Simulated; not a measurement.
The gradient vanishes at this geometry of SH4 (point group C4v).

```xyz
5

S      0.0000     0.0000     0.2201
H      1.3674     0.0000    -0.0551
H      0.0000     1.3674    -0.0551
H     -1.3674     0.0000    -0.0551
H      0.0000    -1.3674    -0.0551
```
Charge 0, spin multiplicity 1.

**Question.** Minimum or saddle, according to frozen-core CCSD(T)/def2-TZVP, restricted?

**Answer.** Minimum. Vibrational wavenumbers (cm⁻¹): 638, 832, 1526, 1526, 1805, 2115 (the lowest ones).
